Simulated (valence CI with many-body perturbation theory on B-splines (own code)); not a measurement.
**E1 transitions of Md XCV**

Level of theory: relativistic CI+MBPT: five valence electrons over a frozen Dirac-Fock core [He], a basis of 9 s, 9 p, 8 d, 6 f, 3 g, 1 h functions for each j, with the one-electron correlation potential Σ1 (screened to all orders), the two-electron term Σ2, the three-electron term Σ3, Breit, model QED; selected single and double excitations, second order for the rest (own B-spline code, finite nucleus).

The last digits are not significant, and no measured levels were compared; by estimate large intervals hold to a few tenths of a per cent, small ones and those within an open d or f shell to about a per cent. Among the levels kept, up to 1500 cm⁻¹ of a level comes from second order outside the variational space, and about a tenth of that is noise between levels of different J, which matters for small intervals.

Lines 101 to 150 of 262 in falling wavelength, among levels below 25466 eV, chosen from the strongest by gf and those to the six lowest levels. Wavelengths and rates use the calculated energies. Electric multipoles are in the length gauge, E1 and E2 with the static RPA response of the core. Weak lines are less certain than strong ones. Lines between different terms over intervals too small for the method are left out, as are lines whose strength nearly cancels. The highest levels of a list are the least certain.

Levels are named by their leading jj configuration (3d3/2^4 stands for four electrons in 3d with j = 3/2), which in mixed levels can hold well under half, so a name can repeat and another be missing. Letters in brackets count levels of one name in rising energy.

| λ vac (Å) | Upper | Lower | A (s⁻¹) | S (a.u.) |
| --- | --- | --- | --- | --- |
| 1.758 | (2s 2p1/2^2 2p3/2 3d3/2) J=3/2 [b] | (2s^2 2p1/2^2 3d3/2) J=3/2 | 3.52e+14 | 3.78e-03 |
| 1.758 | (2s 2p1/2^2 2p3/2 3p1/2) J=1/2 | (2s^2 2p1/2^2 3p1/2) J=1/2 | 3.67e+14 | 1.97e-03 |
| 1.758 | (2s 2p1/2^2 2p3/2 3p1/2) J=3/2 [b] | (2s^2 2p1/2^2 3p1/2) J=1/2 | 3.56e+14 | 3.81e-03 |
| 1.757 | (2s 2p1/2^2 2p3/2 3s) J=1/2 | (2s^2 2p1/2^2 3s) J=1/2 | 3.66e+14 | 1.96e-03 |
| 1.757 | (2s 2p3/2^4) J=1/2 | (2s^2 2p3/2^3) J=3/2 | 5.36e+14 | 2.87e-03 |
| 1.757 | (2s 2p1/2^2 2p3/2 3d3/2) J=5/2 [b] | (2s^2 2p1/2^2 3d3/2) J=3/2 | 4.07e+14 | 6.53e-03 |
| 1.754 | (2s 2p1/2^2 2p3/2 3p3/2) J=3/2 [b] | (2s^2 2p1/2^2 3p3/2) J=3/2 | 3.44e+14 | 3.66e-03 |
| 1.753 | (2s 2p1/2^2 2p3/2 3d3/2) J=1/2 [b] | (2s^2 2p1/2^2 3d3/2) J=3/2 | 3.52e+14 | 1.87e-03 |
| 1.752 | (2s 2p1/2^2 2p3/2 3s) J=3/2 [b] | (2s^2 2p1/2^2 3s) J=1/2 | 3.30e+14 | 3.51e-03 |
| 1.751 | (2s 2p1/2^2 2p3/2 3p3/2) J=1/2 [b] | (2s^2 2p1/2^2 3p3/2) J=3/2 | 3.04e+14 | 1.61e-03 |
| 1.748 | (2s 2p1/2^2 2p3/2^2) J=1/2 | (2s^2 2p1/2^2 2p3/2) J=3/2 | 2.76e+14 | 1.46e-03 |
| 1.748 | (2s 2p1/2^2 2p3/2^2) J=3/2 | (2s^2 2p1/2^2 2p3/2) J=3/2 | 5.36e+14 | 5.65e-03 |
| 1.740 | (2s 2p1/2 2p3/2^3) J=3/2 [b] | (2s^2 2p1/2 2p3/2^2) J=5/2 | 4.38e+14 | 4.56e-03 |
| 1.736 | (2s 2p1/2 2p3/2^3) J=1/2 | (2s^2 2p1/2 2p3/2^2) J=3/2 | 4.60e+14 | 2.37e-03 |
| 1.736 | (2s 2p1/2 2p3/2^3) J=3/2 [b] | (2s^2 2p1/2 2p3/2^2) J=3/2 | 2.40e+13 | 2.48e-04 |
| 1.721 | (2p1/2^2 2p3/2^3) J=3/2 | (2s 2p1/2^2 2p3/2^2) J=5/2 | 1.40e+14 | 1.41e-03 |
| 1.621 | (2s^2 2p1/2^2 4p1/2) J=1/2 | (2s^2 2p1/2^2 3s) J=1/2 | 3.53e+14 | 1.48e-03 |
| 1.493 | (2s^2 2p1/2^2 4d3/2) J=3/2 | (2s^2 2p1/2^2 3p1/2) J=1/2 | 3.72e+14 | 2.45e-03 |
| 1.471 | (2s^2 2p1/2^2 4p3/2) J=3/2 | (2s^2 2p1/2^2 3s) J=1/2 | 9.87e+13 | 6.20e-04 |
| 1.364 | (2s^2 2p1/2^2 3p1/2) J=1/2 | (2s 2p1/2^2 2p3/2^2) J=1/2 | 3.22e+10 | 8.07e-08 |
| 1.130 | (2s^2 2p1/2^2 3p3/2) J=3/2 | (2s 2p1/2^2 2p3/2^2) J=1/2 | 2.02e+10 | 5.76e-08 |
| 1.113 | (2s^2 2p1/2^2 3p3/2) J=3/2 | (2s 2p1/2^2 2p3/2^2) J=5/2 | 1.06e+11 | 2.88e-07 |
| 1.046 | (2s^2 2p1/2^2 3d3/2) J=3/2 | (2s^2 2p1/2 2p3/2^2) J=3/2 | 2.72e+10 | 6.14e-08 |
| 0.9310 | (2s 2p1/2 2p3/2^3) J=3/2 [a] | (2s^2 2p1/2^2 2p3/2) J=3/2 | 9.50e+10 | 1.51e-07 |
| 0.9196 | (2s 2p1/2 2p3/2^3) J=1/2 | (2s^2 2p1/2^2 2p3/2) J=3/2 | 4.29e+11 | 3.29e-07 |
| 0.9196 | (2s 2p1/2 2p3/2^3) J=3/2 [b] | (2s^2 2p1/2^2 2p3/2) J=3/2 | 2.48e+11 | 3.80e-07 |
| 0.9157 | (2s 2p3/2^4) J=1/2 | (2s^2 2p1/2 2p3/2^2) J=3/2 | 5.71e+11 | 4.33e-07 |
| 0.8016 | (2s^2 2p1/2 2p3/2 3p1/2) J=3/2 [a] | (2s 2p1/2^2 2p3/2^2) J=1/2 | 1.80e+11 | 1.84e-07 |
| 0.7967 | (2s^2 2p1/2 2p3/2 3p1/2) J=3/2 [b] | (2s 2p1/2^2 2p3/2^2) J=1/2 | 2.44e+12 | 2.43e-06 |
| 0.7929 | (2s^2 2p1/2 2p3/2 3p1/2) J=3/2 [a] | (2s 2p1/2^2 2p3/2^2) J=5/2 | 1.70e+11 | 1.67e-07 |
| 0.7925 | (2s^2 2p1/2 2p3/2 3p1/2) J=5/2 | (2s 2p1/2^2 2p3/2^2) J=5/2 | 5.63e+11 | 8.29e-07 |
| 0.7881 | (2s^2 2p1/2 2p3/2 3p1/2) J=3/2 [b] | (2s 2p1/2^2 2p3/2^2) J=5/2 | 3.15e+12 | 3.05e-06 |
| 0.7816 | (2s 2p1/2^2 2p3/2 3s) J=3/2 [a] | (2s 2p1/2^2 2p3/2^2) J=1/2 | 4.01e+14 | 3.78e-04 |
| 0.7782 | (2s^2 2p1/2 2p3/2 3s) J=3/2 [a] | (2s^2 2p1/2 2p3/2^2) J=1/2 | 2.16e+12 | 2.01e-06 |
| 0.7775 | (2s^2 2p1/2 2p3/2 3s) J=1/2 | (2s^2 2p1/2 2p3/2^2) J=1/2 | 4.11e+14 | 1.91e-04 |
| 0.7769 | (2s^2 2p1/2 2p3/2 3s) J=3/2 [b] | (2s^2 2p1/2 2p3/2^2) J=1/2 | 4.08e+14 | 3.78e-04 |
| 0.7766 | (2s 2p1/2^2 2p3/2 3s) J=1/2 | (2s 2p1/2^2 2p3/2^2) J=3/2 | 1.01e+15 | 4.69e-04 |
| 0.7765 | (2s 2p1/2^2 2p3/2 3s) J=1/2 | (2s 2p1/2^2 2p3/2^2) J=1/2 | 4.19e+14 | 1.94e-04 |
| 0.7757 | (2s 2p1/2^2 2p3/2 3s) J=3/2 [b] | (2s 2p1/2^2 2p3/2^2) J=3/2 | 5.38e+14 | 4.96e-04 |
| 0.7757 | (2s 2p1/2^2 2p3/2 3s) J=5/2 | (2s 2p1/2^2 2p3/2^2) J=5/2 | 5.76e+14 | 7.95e-04 |
| 0.7756 | (2s 2p1/2^2 2p3/2 3s) J=3/2 [b] | (2s 2p1/2^2 2p3/2^2) J=1/2 | 1.20e+11 | 1.10e-07 |
| 0.7748 | (2s^2 2p1/2^2 3s) J=1/2 | (2s^2 2p1/2^2 2p3/2) J=3/2 | 1.22e+15 | 5.58e-04 |
| 0.7737 | (2s^2 2p1/2 2p3/2 3s) J=3/2 [a] | (2s^2 2p1/2 2p3/2^2) J=5/2 | 1.01e+14 | 9.26e-05 |
| 0.7733 | (2s 2p1/2^2 2p3/2 3s) J=3/2 [a] | (2s 2p1/2^2 2p3/2^2) J=5/2 | 9.17e+14 | 8.37e-04 |
| 0.7729 | (2s^2 2p1/2 2p3/2 3s) J=5/2 | (2s^2 2p1/2 2p3/2^2) J=5/2 | 5.74e+14 | 7.85e-04 |
| 0.7728 | (2s^2 2p1/2 2p3/2 3s) J=3/2 [a] | (2s^2 2p1/2 2p3/2^2) J=3/2 | 5.19e+14 | 4.73e-04 |
| 0.7723 | (2s^2 2p1/2 2p3/2 3s) J=3/2 [b] | (2s^2 2p1/2 2p3/2^2) J=5/2 | 8.81e+14 | 8.02e-04 |
| 0.7721 | (2s^2 2p1/2 2p3/2 3s) J=5/2 | (2s^2 2p1/2 2p3/2^2) J=3/2 | 4.08e+13 | 5.55e-05 |
| 0.7721 | (2s^2 2p1/2 2p3/2 3s) J=1/2 | (2s^2 2p1/2 2p3/2^2) J=3/2 | 1.02e+15 | 4.63e-04 |
| 0.7715 | (2s^2 2p1/2 2p3/2 3s) J=3/2 [b] | (2s^2 2p1/2 2p3/2^2) J=3/2 | 1.41e+14 | 1.28e-04 |

The calculation behind this took 2.9 min of wall time on one thread of Arm Neoverse V1. The host was shared with other jobs, which can slow a run.
